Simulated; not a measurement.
Initial-state core-level shifts of the rutherfordium ion Rf+ when its valence configuration changes from [Rn] 5f14 6d1 7s2. Method: Dirac Kohn-Sham, PBE, spin-unpolarised, spherical densities, point nucleus; open shells are shared between the two j in proportion to 2j + 1; computed with a radial shooting solver on a logarithmic mesh with Libxc functionals. Shifts are changes of the shell-averaged eigenvalues in eV (positive: less bound).

| valence | 4p | 5s | 5p | 6p |
|---|---|---|---|---|
| 5f13 6d1 7s2 7p1 | -10.617 | -10.438 | -10.258 | -6.466 |
| 5f14 6d2 7s1 | +1.290 | +1.297 | +1.304 | +1.234 |
| 5f14 6d1.5 7s1.5 | +0.667 | +0.670 | +0.673 | +0.635 |
| 5f13 6d2 7s2 | -7.191 | -7.014 | -6.829 | -3.242 |
| 5f14 7s2 7p1 | -3.310 | -3.313 | -3.321 | -3.165 |
| 5f14 6d3 | +2.406 | +2.420 | +2.434 | +2.316 |
| 5f14 6d1 7s1 7p1 | -1.804 | -1.804 | -1.804 | -1.758 |
| 5f12.5 6d2.5 7s2 | -10.858 | -10.567 | -10.276 | -4.795 |
| 5f13.5 6d1.5 7s2 | -3.573 | -3.493 | -3.405 | -1.646 |

Cost: 10 timed runs behind this needed 0.24 to 0.28 s of wall time each (median 0.26 s), on one thread (processor not recorded).
